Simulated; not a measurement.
Reactions of `O[Si](O)(F)[SiH2]F`.

Gas-phase electronic energies from the program, PBE0-D4/def2-TZVP geometries. CBS: MP2 limit from def2 TZ/QZ plus the TZ coupled-cluster correction, frozen cores. This one scheme is used for every species, atoms too. Functionals use def2-TZVPP. No spin–orbit coupling; open shells (•) take unrestricted orbitals. Spin–orbit coupling would lower the free atoms: a little for F, O, Si. One conformer a species, not always the lowest.

```tsv
reaction	CCSD(T)/CBS(def2) (kcal/mol)
`O[Si](O)(F)[SiH2]F` + H₂O → `O[Si](O)(O)F` + `F[SiH3]`	?
`O[Si](O)(F)[SiH2]F` + CH₃OH → `CO[SiH2][Si](O)(O)F` + H–F	8.1
`O[Si](O)(F)[SiH2]F` → 2 F• + 4 H• + 2 O• + 2 Si•	940.7
`O[Si](O)(F)[SiH2]F` + HCl → `O[Si](O)(F)Cl` + `F[SiH3]`	-28.8
`O[Si](O)(F)[SiH2]F` + `C=C` → `C=C[SiH2][Si](O)(O)F` + H–F	?
`O[Si](O)(F)[SiH2]F` → `O[SiH](O)[SiH](F)F`	4.7
`O[Si](O)(F)[SiH2]F` → `O[SiH2]O[SiH](F)F`	-36.0
```

**Question.** Fill in the missing values. (Best estimate.)

**Answer.** The calculation gave: `O[Si](O)(F)[SiH2]F` + H₂O → `O[Si](O)(O)F` + `F[SiH3]`: -32.2 kcal/mol; `O[Si](O)(F)[SiH2]F` + `C=C` → `C=C[SiH2][Si](O)(O)F` + H–F: +27.9 kcal/mol.

Largest T1 diagnostic: 0.013, for `C=C[SiH2][Si](O)(O)F`.

Wall-clock times of runs on species here: PBE0-D4/def2-TZVP relaxation (13 runs), 0.65 s to 1.9 min each. They ran on 2 to 4 threads of various AMD EPYC and Intel Xeon processors (where recorded), plus one NVIDIA H100 GPU for 4 of the runs. Some shared hosts and GPUs; development build.
